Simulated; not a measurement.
Isoelectronic series with 3 electrons, each ion in its NIST ground configuration. All-electron calculation, Dirac Kohn-Sham, PBE, spin-unpolarised, spherical densities, point nucleus. Program: a radial shooting solver on a logarithmic mesh with Libxc functionals. Total energies (hartree) and mean radii <r> (bohr):

ion     configuration  E (hartree)    2s1/2    1s1/2
U89+         [He] 2s1  -10862.5358  0.05425  0.01358
Np90+        [He] 2s1  -11144.9457  0.05337  0.01336
Pu91+        [He] 2s1  -11433.1125  0.05250  0.01314
Am92+        [He] 2s1  -11727.2016  0.05164  0.01293
Cm93+        [He] 2s1  -12027.3879  0.05080  0.01272
Bk94+        [He] 2s1  -12333.8575  0.04996  0.01251
Cf95+        [He] 2s1  -12646.8076  0.04914  0.01231
Es96+        [He] 2s1  -12966.4486  0.04833  0.01211
Fm97+        [He] 2s1  -13293.0043  0.04753  0.01191
Md98+        [He] 2s1  -13626.7140  0.04674  0.01171
No99+        [He] 2s1  -13967.8334  0.04596  0.01152
Lr100+       [He] 2s1  -14316.6365  0.04519  0.01133

Run times: 12 timed runs behind this took 0.04 s of wall time each, on one thread (processor not recorded).
